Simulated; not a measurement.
Basis sets compared for AlMe2(AsH2) (C₂H₈AlAs). Total charge 0; singlet. Geometry PBE-D4/def2-SVP. The program on 4 threads of Arm Neoverse V2 on a shared host; times are rough, and most runs start from earlier orbitals.

```xyz
12

Al   -0.111    0.101   -0.078
C    -0.511   -1.824   -0.218
H    -1.565   -1.976   -0.542
H    -0.379   -2.362    0.744
H     0.121   -2.325   -0.982
C     0.201    0.957    1.668
H     1.075    0.496    2.178
H    -0.670    0.792    2.341
H     0.382    2.048    1.609
As   -0.202    1.487   -2.111
H     1.104    2.193   -1.694
H     0.556    0.412   -2.915
```

Binding counts from free atoms (Al doublet, C triplet, H doublet, As quartet) in the same basis, without a counterpoise term.

```json
{"level": "PBE-D4/def2-SVP", "functions": "118", "energy (Eh)": "-2558.3504", "HOMO (eV)": "-5.65", "LUMO (eV)": "-1.60", "binding per atom (eV)": "3.45", "wall time": "1 s"}
{"level": "PBE0-D4/def2-SVP", "functions": "118", "energy (Eh)": "-2558.4618", "HOMO (eV)": "-6.72", "LUMO (eV)": "-0.87", "binding per atom (eV)": "3.42", "wall time": "1.5 s"}
```

Task: Estimate the rows for PBE-D4/def2-TZVP, PBE0-D4/def2-TZVP (with forces).

Result: 
```json
{"level": "PBE-D4/def2-TZVP", "functions": "195", "energy (Eh)": "-2558.8039", "HOMO (eV)": "-5.72", "LUMO (eV)": "-1.65", "binding per atom (eV)": "3.44", "wall time": "1.8 s"}
{"level": "PBE0-D4/def2-TZVP (with forces)", "functions": "195", "energy (Eh)": "-2558.9094", "HOMO (eV)": "-6.75", "LUMO (eV)": "-0.90", "binding per atom (eV)": "3.41", "wall time": "3.7 s"}
```
